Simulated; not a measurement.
def2 core potentials replace the inner electrons of Sn.

B3LYP has the VWN-RPA correlation part, as in Gaussian. 

# adamantane-like cage (HSn)3(benzylSn)S6 (charge 0, multiplicity 1)

Calculation: B3LYP-D3(BJ)/def2-SVP // PBE0-D3(BJ)/def2-SVP.

| Item | Value |
|---|---|
| HOMO | -6.66 eV |
| dipole moment | 1.58 D |
| LUMO | -2.09 eV |
| HOMO–LUMO gap | 4.57 eV |
| total energy | -95756.36 eV |

```xyz
27

Sn    -1.0250     0.6449    -0.2459
Sn    -0.9437    -1.8662    -3.1015
Sn    -4.1485     0.0477    -2.3569
Sn    -2.9312    -2.6398     0.0517
S      0.4379    -0.2522    -1.9574
S     -2.9496     1.7848    -1.1827
S     -1.6652    -1.0542     1.3598
S     -4.9523    -1.6718    -0.8597
S     -1.5877    -3.6968    -1.6573
S     -2.8579    -0.8608    -4.1876
H      0.0095    -2.5442    -4.3435
H     -5.5292     0.7742    -3.0476
H     -3.4289    -3.8776     1.1154
C      0.1647     2.0828     0.8454
C      1.4624     1.4528     1.2229
C      1.5890     0.7320     2.4188
C      2.7873     0.1048     2.7474
C      3.8797     0.1815     1.8845
C      3.7640     0.8905     0.6900
C      2.5663     1.5189     0.3613
H     -0.4414     2.3781     1.7136
H      0.2827     2.9491     0.1791
H      0.7346     0.6605     3.0976
H      2.8675    -0.4498     3.6852
H      4.8194    -0.3121     2.1422
H      4.6135     0.9548     0.0060
H      2.4821     2.0682    -0.5805
```
